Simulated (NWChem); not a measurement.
```
                SMILES    formula  geometry optimised at
-  -------------------  ---------  ---------------------
A        O[Si](F)(F)CN  CH5F2NOSi          PBE0/def2-SVP
B        F[Si](F)(N)OC  CH5F2NOSi          PBE0/def2-SVP
C  [SiH2]1[C@H](F)N=C1   C2H4FNSi          PBE0/def2-SVP
D     [Si@](CF)(N)(F)O  CH5F2NOSi          PBE0/def2-SVP
```

**Question.** Rank by dipole moment, lowest first, as NWChem gives it at BLYP/def2-SVP. Flexible species stand in one conformer each, which need not be the lowest.

**Answer.** D (0.43 D), A (1.41 D), C (2.39 D), B (3.11 D)
